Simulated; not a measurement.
The numbers below are computed, except where a source is named.
Kinetic energies: the exact non-interacting value of the Kohn-Sham orbitals and orbital-free approximations, as 100 (|E| - |E exact|)/|E exact|, negative where the magnitude is too small. Species: Bk4+ [Rn] 5f7; P [Ne] 3s2 3p3; Cl2+ [Ne] 3s2 3p3. Code: a radial shooting solver on a logarithmic mesh with Libxc functionals. Model: non-relativistic Kohn-Sham, exchange-only B88, spin-polarised, spherical densities, point nucleus. Every spin shell is full or empty, so the densities are truly spherical. Functionals are evaluated on that one density, not self-consistently.

| functional | Bk4+ | P | Cl2+ |
|---|---|---|---|
| exact (hartree) | 29097.2 | 340.711 | 458.212 |
| Thomas-Fermi | -4.32 | -7.38 | -7.18 |
| von Weizsacker | -66.82 | -38.10 | -40.15 |
| TF + vW | +28.86 | +54.52 | +52.67 |
| TF + vW/9 | -0.64 | -0.50 | -0.53 |
| TF + vW/5 | +2.31 | +5.00 | +4.79 |
| LC94 | +0.04 | +0.18 | +0.17 |
| APBEK | +0.06 | +0.31 | +0.30 |
| revAPBEK | +0.18 | +0.69 | +0.65 |
| Perdew 92 | -0.63 | -0.49 | -0.51 |
| Thakkar | -0.82 | -0.01 | -0.06 |
| Pearson | -0.77 | -1.60 | -1.50 |
| LKT | +14.82 | +31.36 | +30.06 |
| PG1 | +11.53 | +25.44 | +24.32 |
| Ernzerhof | -0.45 | +0.15 | +0.08 |

Timing: 3 timed runs behind this took 0.18 to 0.45 s of wall time each, on one thread (processor not recorded).
